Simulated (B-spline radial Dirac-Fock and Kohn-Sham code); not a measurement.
**Po²⁶⁺: scattering cross sections and density moments**

System: polonium as Po²⁶⁺ in the configuration [Kr] 4d10 4f12.

Level of theory: Dirac-Fock densities; a B-spline atomic structure program.

```
Sum of ⟨r⟩                          : 15.20 bohr
Sum of ⟨r²⟩                         : 5.905 bohr²
Sum of ⟨1/r⟩                        : 643.90 per bohr
Langevin diamagnetic susceptibility : -4.68 × 10⁻⁶ cm³/mol
Lamb shielding (α²/3)Σ⟨1/r⟩         : 11430 ppm
```

Coherent scattering is the Thomson cross section weighted by f₀², without anomalous dispersion; incoherent scattering is Klein-Nishina weighted by S. The Lamb formula is the non-relativistic shielding expression. Electron correlation is left out. A dash stands where the photon energy is too low for the approximation behind that column; near and below the binding energies the other columns are rough too.

```
hν (keV)  coherent (b)  incoherent (b)  incoherent per electron (b)
       1          2227               –                            –
       2          2195               –                            –
      10          1487           4.717                       0.0813
 17.4793         888.2           9.326                        0.161
      50         224.0           19.39                        0.334
     100         74.01           22.25                        0.384
     200         22.00           21.05                        0.363
     500         4.054           16.16                        0.279
```

Incoherent scattering overtakes coherent scattering between 200 and 500 keV.

Values without a named source are computed, but for edge energies of neutral atoms, which are taken from tables.
